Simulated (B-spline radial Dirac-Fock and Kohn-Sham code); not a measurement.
**Magnetic form factor of the 4f shell of At³⁸⁺**

System: the At³⁸⁺ ion, configuration [Kr] 4d10 4f1.

Input of the calculation (task.json; shells as n, l, electrons):

```json
{"items": [{
  "Z": 85,
  "q": 38,
  "cfg": [[1, 0, 2], [2, 0, 2], [2, 1, 6], [3, 0, 2], [3, 1, 6], [3, 2, 10], [4, 0, 2], [4, 1, 6], [4, 2, 10], [4, 3, 1]],
  "A": 210,
  "rrms": 5.5391,
  "do": ["scatter"],
  "s": [0.0, 0.05, 0.1, 0.15, 0.2, 0.25, 0.3, 0.35, 0.4, 0.45, 0.5, 0.6, 0.7, 0.8, 0.9, 1.0, 1.1, 1.2, 1.4, 1.6, 1.8, 2.0, 2.5, 3.0, 3.5, 4.0, 5.0, 6.0],
  "pz": [0, 0.1, 0.2, 0.3, 0.4, 0.5, 0.6, 0.8, 1.0, 1.2, 1.4, 1.6, 1.8, 2.0, 2.5, 3.0, 4.0, 5.0, 7.0, 10.0, 15.0, 20.0, 30.0, 40.0, 60.0, 100.0],
  "hv_scatter": [1000, 2000, 5000, 10000, 20000, 200000, 500000, 1000000]
}]}
```

Run with: `python xray_run.py task.json out`

These are calculated numbers from a radial atomic solver; the model is Dirac-Fock orbitals of the configuration average with a finite nucleus. ⟨j_K⟩ is the integral of the 4f radial density with the spherical Bessel function j_K(4πsr), s = sin θ/λ.

Hund's rules give S = 1/2, L = 3, J = 5/2 for 4f1, so g = 0.857, and the dipole approximation is F = ⟨j0⟩ + C₂⟨j2⟩ with C₂ = (2 − g)/g = 1.333.

| s (Å⁻¹) | ⟨j0⟩ | ⟨j2⟩ | ⟨j4⟩ | ⟨j6⟩ | F (dipole) |
| --- | --- | --- | --- | --- | --- |
| 0 | 1.0000 | 0.0000 | 0.0000 | 0.0000 | 1.0000 |
| 0.05 | 0.9976 | 0.0010 | 0.0000 | 0.0000 | 0.9989 |
| 0.1 | 0.9904 | 0.0038 | 0.0000 | 0.0000 | 0.9955 |
| 0.15 | 0.9785 | 0.0086 | 0.0000 | 0.0000 | 0.9899 |
| 0.2 | 0.9621 | 0.0150 | 0.0001 | 0.0000 | 0.9822 |
| 0.25 | 0.9414 | 0.0232 | 0.0002 | 0.0000 | 0.9723 |
| 0.3 | 0.9166 | 0.0328 | 0.0004 | 0.0000 | 0.9603 |
| 0.35 | 0.8882 | 0.0437 | 0.0008 | 0.0000 | 0.9464 |
| 0.4 | 0.8564 | 0.0557 | 0.0013 | 0.0000 | 0.9306 |
| 0.45 | 0.8216 | 0.0685 | 0.0020 | 0.0000 | 0.9130 |
| 0.5 | 0.7843 | 0.0821 | 0.0030 | 0.0001 | 0.8937 |
| 0.6 | 0.7040 | 0.1101 | 0.0059 | 0.0002 | 0.8508 |
| 0.7 | 0.6188 | 0.1381 | 0.0101 | 0.0005 | 0.8029 |
| 0.8 | 0.5322 | 0.1642 | 0.0158 | 0.0009 | 0.7511 |
| 0.9 | 0.4472 | 0.1871 | 0.0230 | 0.0017 | 0.6966 |
| 1 | 0.3663 | 0.2058 | 0.0315 | 0.0029 | 0.6407 |
| 1.1 | 0.2917 | 0.2195 | 0.0411 | 0.0046 | 0.5844 |
| 1.2 | 0.2245 | 0.2282 | 0.0514 | 0.0069 | 0.5287 |
| 1.4 | 0.1153 | 0.2306 | 0.0726 | 0.0132 | 0.4227 |
| 1.6 | 0.0395 | 0.2164 | 0.0919 | 0.0218 | 0.3280 |

Radial moments of the shell: ⟨r²⟩ = 0.1310, ⟨r⁴⟩ = 0.02723, ⟨r⁶⟩ = 0.008268 in powers of bohr.
